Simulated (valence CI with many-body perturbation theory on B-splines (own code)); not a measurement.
## Hyperfine factors and g values of Cn LXXXI

Computed by configuration interaction combined with many-body perturbation theory (CI+MBPT): four valence electrons over a frozen Dirac-Fock core [Ar] 3d10, a basis of 11 s, 11 p, 9 d, 7 f, 5 g, 2 h, 1 i functions for each j, with the one-electron correlation potential Σ1 (screened to all orders), the two-electron term Σ2, the three-electron term Σ3, Breit, model QED; selected single and double excitations, second order for the rest (own B-spline code, finite nucleus).

The last digits are not significant, and no measured levels were compared; by estimate large intervals hold to a few tenths of a per cent, small ones and those within an open d or f shell to about a per cent. The start configuration was taken from a lighter ion of the sequence.

A/g_I is the dipole constant over the nuclear g factor μ/I (μ in nuclear magnetons, uniformly magnetised nucleus), B/Q the quadrupole constant per barn. Both hold the static response of the core; the bare values leave it out. Large factors of s and p1/2 electrons are usually good to 5 to 10 %; those of open d and f shells near neutrality can be off by tens of per cent, and small factors of p3/2, d and f electrons come from cancelling terms and can be off by a factor of two or in sign, in half-filled shells by more. B is blank for J = 1/2, where it vanishes, and for nearly pure S terms. Energies count from the lowest level. Levels with J = 0 are left out.

Levels are named by their leading jj configuration (3d3/2^4 stands for four electrons in 3d with j = 3/2), which in mixed levels can hold well under half, so a name can repeat and another be missing. Letters in brackets count levels of one name in rising energy.

```csv
Level,E (× 10³ cm⁻¹),g,A/g_I (MHz),A/g_I bare,B/Q (MHz/b),B/Q bare
(4s^2 4p1/2 4p3/2) J=1,7642.5,1.488,-1950000,-1910000,366000,358000
(4s^2 4p1/2 4p3/2) J=2,7697.5,1.153,2550000,2490000,708000,693000
(4s 4p1/2^2 4p3/2) J=2,9339.1,1.495,5520000,5380000,714000,698000
(4s 4p1/2^2 4p3/2) J=1,9534.9,1.121,-4790000,-4680000,386000,378000
(4s^2 4p1/2 4d3/2) J=2,10020,0.749,2450000,2400000,153000,152000
(4s^2 4p1/2 4d3/2) J=1,10305,0.839,-2270000,-2210000,78900,77900
(4s^2 4p1/2 4d5/2) J=2,11542,1.278,-1440000,-1410000,99600,97200
(4s^2 4p1/2 4d5/2) J=3,11563,1.098,1600000,1560000,110000,108000
(4s 4p1/2^2 4d3/2) J=1,11735,0.472,-5120000,-4990000,69600,68800
(4s 4p1/2^2 4d3/2) J=2,11797,1.099,5410000,5290000,137000,136000
(4s 4p1/2^2 4d5/2) J=3,13220,1.325,3550000,3460000,109000,106000
(4s 4p1/2^2 4d5/2) J=2,13337,1.040,-3450000,-3360000,88900,86800
(4s^2 4p1/2 4f5/2) J=3,14030,0.810,1580000,1540000,41200,36500
(4s^2 4p1/2 4f5/2) J=2,14130,0.877,-1520000,-1480000,21700,18200
(4s^2 4p1/2 4f7/2) J=3,14535,1.192,-1090000,-1060000,30200,23100
(4s^2 4p1/2 4f7/2) J=4,14542,1.071,1180000,1150000,28600,20700
(4s^2 4p3/2^2) J=2,15394,1.316,302000,290000,27100,26600
(4s 4p1/2^2 4f5/2) J=2,15751,0.647,-3500000,-3420000,14800,11400
(4s 4p1/2^2 4f5/2) J=3,15777,1.046,3530000,3450000,20800,16600
(4s 4p1/2^2 4f7/2) J=4,16227,1.242,2680000,2620000,13900,6250
(4s 4p1/2^2 4f7/2) J=3,16286,1.013,-2600000,-2530000,12700,5930
(4s 4p1/2 4p3/2^2) J=2 [a],16898,1.547,3010000,2930000,76200,74600
(4s 4p1/2 4p3/2^2) J=3,17039,1.315,5250000,5120000,12000,11900
(4s 4p1/2 4p3/2^2) J=1 [a],17233,1.302,4280000,4170000,-496000,-485000
(4s 4p1/2 4p3/2^2) J=2 [b],17239,1.084,220000,210000,-38700,-38000
(4s 4p1/2 4p3/2^2) J=1 [b],17264,1.325,3710000,3620000,423000,414000
(4s^2 4p3/2 4d3/2) J=2,17903,1.048,128000,124000,-15900,-15500
(4s^2 4p3/2 4d3/2) J=3,17920,1.063,270000,264000,853000,836000
(4s^2 4p3/2 4d3/2) J=1,17933,1.078,307000,299000,-349000,-342000
(4p1/2^2 4p3/2^2) J=2,18924,1.302,478000,459000,27900,27400
(4s^2 4p3/2 4d5/2) J=4,19128,1.236,149000,145000,868000,849000
(4s^2 4p3/2 4d5/2) J=2,19214,1.209,88600,88000,-483000,-473000
(4s 4p1/2 4p3/2 4d3/2) J=1 [a],19239,1.093,1770000,1730000,-336000,-329000
(4s 4p1/2 4p3/2 4d3/2) J=2 [a],19249,1.059,1480000,1440000,-101000,-98800
```

Run time: the run behind this took 3.8 min of wall time on one thread of Arm Neoverse V1. The host was shared with other jobs, which can slow a run.
